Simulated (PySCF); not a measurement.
An unknown is described by computed data only.

Formula: C7H10.

| Item | Value |
| --- | --- |
| 13C NMR | chemical shifts (computed TMS as zero) by class: 156.1 (1 C), 149.0 (1 C), 142.9 (1 C), 137.1 (1 C), 128.4 (1 C), 127.0 (1 C), 18.0 (1 C) ppm [GIAO CAM-B3LYP/pcSseg-1] |
| UV, first state | lowest singlet excitation: 5.42 eV (229 nm, f = 0.293) [TDDFT wB97X-D/def2-SVPD] |
| Triplet | lowest triplet excitation (Tamm–Dancoff): 3.16 eV [TDA wB97X-D/def2-SVPD] |
| Couplings | largest of the computed one-bond spin–spin couplings (means over like bonds): 13C–1H +169.4, 13C–1H +169.2, 13C–1H +168.0, 13C–1H +167.6, 13C–1H +166.3, 13C–1H +160.7, 13C–1H +160.7, 13C–1H +133.6 (×3) Hz [B3LYP/pcJ-1, spin–dipole term left out] |
| Rotational structure | rotational constants A, B, C: 3.227, 2.317, 1.635 GHz [PBE0-D3(BJ)/def2-SVP] |
| Dipole | 0.43 D [wB97X-D/def2-SVPD] |

The electronic properties come from PySCF, for the isolated species, density fitting. Levels stand in brackets. Isolated species at its PBE0-D3(BJ)/def2-SVP geometry (one conformer only). NMR values are class means; diastereotopic atoms form classes of their own.

Question: Propose a structure and show how it fits.

Answer: Numbering: `[CH2:1]=[CH:2][C:3](=[CH2:4])/[CH:5]=[CH:6]\[CH3:7]`. Its formula, C7H10, gives 3 degrees of unsaturation: 0 rings and 3 π bonds in the structure found. 7 carbons fall into 7 classes; from least to most shielded: fully substituted alkene carbon [C3] (156.1 ppm), alkene CH carbon [C2] (149.0 ppm), alkene CH carbon [C6] (142.9 ppm), alkene CH carbon [C5] (137.1 ppm), terminal =CH2 carbon [C4] (128.4 ppm), terminal =CH2 carbon [C1] (127.0 ppm), allylic carbon [C7] (18.0 ppm). The couplings run between: +169.4 Hz, terminal =CH2 carbon [C4] and its hydrogen; +169.2 Hz, terminal =CH2 carbon [C1] and its hydrogen; +168.0 Hz, terminal =CH2 carbon [C1] and its hydrogen; +167.6 Hz, terminal =CH2 carbon [C4] and its hydrogen; +166.3 Hz, alkene CH carbon [C5] and its hydrogen; +160.7 Hz, alkene CH carbon [C6] and its hydrogen; +160.7 Hz, alkene CH carbon [C2] and its hydrogen; +133.6 Hz, allylic carbon [C7] and its hydrogen (with 2 like pairs). The optimised geometry has point group C1 and is an asymmetric top. Structure: `C=CC(=C)/C=C\C`. Computed isomers that give other values at the same levels: `CC1=CCC=CC1` (13C chemical shifts (computed TMS as zero) by class: 141.6 (1 C), 135.1 (1 C), 134.8 (1 C), 129.2 (1 C), 32.8 (1 C), 29.6 (1 C), 25.6 (1 C) ppm); `C=CC(C=C)C=C` (rotational constant A: 3.062 GHz; this holds for the one conformer computed); `C=C/C=C\CC=C` (rotational constant A: 9.255 GHz; this holds for the one conformer computed). The assignments are read from this structure; whether some other isomer fits the data as well wasn't checked.

Shape of the structure used: `[CH2:1]=[CH:2][C:3](=[CH2:4])/[CH:5]=[CH:6]\[CH3:7]`: C1–C2–C3–C4 174°, C2–C3–C5–C6 -64°.

Wall time of the runs with 17 atoms in the input: CAM-B3LYP/pcSseg-1 NMR shielding (2 runs), 24 to 30 s each; PBE0-D3(BJ)/def2-SVP geometry optimisation (3 runs), 40 to 83 s each; B3LYP/pcJ-1 indirect spin-spin coupling, 1.8 min; TDDFT wB97X-D/def2-SVPD, 2.6 min. They ran on one thread (processor not recorded). This isn't a like-for-like benchmark.
